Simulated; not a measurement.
The numbers below are computed, except where a source is named.
Species: Tb4+. Configuration: [Xe] 4f6.75 5d0.25 (fractional occupations, a model configuration).

Level of theory: scalar-relativistic Kohn-Sham, MS2 meta-GGA, spin-polarised, spherical densities, finite nucleus; open shells are filled with parallel spins first (spin-orbit coupling, left out, can overturn this in heavy ions); meta-GGA in the generalised Kohn-Sham scheme; Fermi nuclear charge, rms radius 5.06 fm (a radial shooting solver on a logarithmic mesh with Libxc functionals).

Energy parts (eV):
total: -318501.42
kinetic: 342789.92
electron-nucleus: -775041.55
Hartree: 120651.60
exchange-correlation: -6901.38

Orbitals (lengths in bohr, moments of r in powers of bohr; <r^-3> diverges for s and p1/2; r(90%) holds 90 % of the orbital's charge):
\begin{tabular}{lrrrrr}
orbital & occ. & eigenvalue (eV) & <1/r> & r(90%) & <r^-3> \\ \hline
1s up & 1 & -51949.70 & 73.11 & 0.0389 & - \\
1s down & 1 & -51949.70 & 73.11 & 0.0389 & - \\
2s up & 1 & -8666.249 & 16.98 & 0.142 & - \\
2s down & 1 & -8666.139 & 16.98 & 0.142 & - \\
2p up & 3 & -7700.987 & 15.80 & 0.132 & 12090 \\
2p down & 3 & -7700.895 & 15.80 & 0.132 & 12090 \\
3s up & 1 & -1973.631 & 6.242 & 0.351 & - \\
3s down & 1 & -1971.614 & 6.252 & 0.350 & - \\
3p up & 3 & -1674.752 & 5.853 & 0.356 & 2551 \\
3p down & 3 & -1672.389 & 5.862 & 0.356 & 2559 \\
3d up & 5 & -1286.541 & 5.547 & 0.338 & 342.3 \\
3d down & 5 & -1284.292 & 5.554 & 0.337 & 343.3 \\
4s up & 1 & -440.8082 & 2.633 & 0.773 & - \\
4s down & 1 & -434.8748 & 2.630 & 0.773 & - \\
4p up & 3 & -341.8406 & 2.422 & 0.828 & 573.1 \\
4p down & 3 & -335.6280 & 2.420 & 0.828 & 570.9 \\
4d up & 5 & -206.1484 & 2.145 & 0.924 & 65.25 \\
4d down & 5 & -199.3346 & 2.140 & 0.926 & 64.88 \\
4f up & 6.75 & -58.5536 & 1.656 & 1.27 & 9.729 \\
4f down & 0 & -51.5342 & 1.624 & 1.33 & 9.418 \\
5s up & 1 & -95.6331 & 1.053 & 1.80 & - \\
5s down & 1 & -93.0878 & 1.023 & 1.84 & - \\
5p up & 3 & -70.2244 & 0.9126 & 2.06 & 89.37 \\
5p down & 3 & -68.2837 & 0.8914 & 2.09 & 83.29 \\
5d up & 0.25 & -38.5904 & 0.6777 & 2.79 & 6.685 \\
5d down & 0 & -36.6737 & 0.6651 & 2.87 & 6.398 \\
6s up & 0 & -32.6253 & 0.4620 & 3.92 & - \\
6s down & 0 & -30.8299 & 0.4404 & 4.07 & - \\
6p up & 0 & -25.9107 & 0.3988 & 4.54 & 18.80 \\
\end{tabular}

The highest occupied level is 5d up at -38.590 eV. The configuration is held as typed, so some empty levels lie below it. The density falls to 0.001 e/bohr^3 at r = 3.10 bohr. Summed over all electrons, <r^2> = 32.03 bohr^2, which gives a Langevin (diamagnetic) susceptibility term of -25.4 x 10^-6 cm^3/mol.

The run behind this took 0.32 s of wall time on one thread of Arm Neoverse N1. The host was shared with other jobs, which can slow a run.
